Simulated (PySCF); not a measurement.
## Removal energies of Ds(100+) from EOM-IP-GCCSD

Reference: closed-shell Ds(100+), [Ne]; one electron is removed. Calculated with PySCF 2.14, two-component X2C-1e with screened spin-orbit coupling, an uncontracted even-tempered set (16 s from 28 bohr⁻², ratio 2.6; 14 p from 37 bohr⁻², ratio 2.6; 6 d from 38 bohr⁻², ratio 2.8; 3 f from 760 bohr⁻², ratio 2.8); frozen 1s2; the 42 highest virtual spinors dropped; of the others 52 kept and the rest restored at second order. No Breit or QED terms. Binding energies in eV.

| level | Koopmans | second order | EOM-CCSD |
| --- | --- | --- | --- |
| 2s1/2 | 48379.7 | 48374.6 | 48374.6 |
| 2p1/2 | 47484.1 | 47478.6 | 47478.7 |
| 2p3/2 | 37468.9 | 37467.3 | 37467.3 |

For comparison, the ionisation energy of Ds(100+) is 37400 ± 500 eV (theoretical estimate listed by NIST; NIST Atomic Spectra Database, ionization energies).

Time and hardware: the PySCF run behind this needed 0.66 s of wall time on one thread of AMD EPYC 7R13. The host was shared with other jobs. Work shared with other runs, such as the integrals, isn't counted.
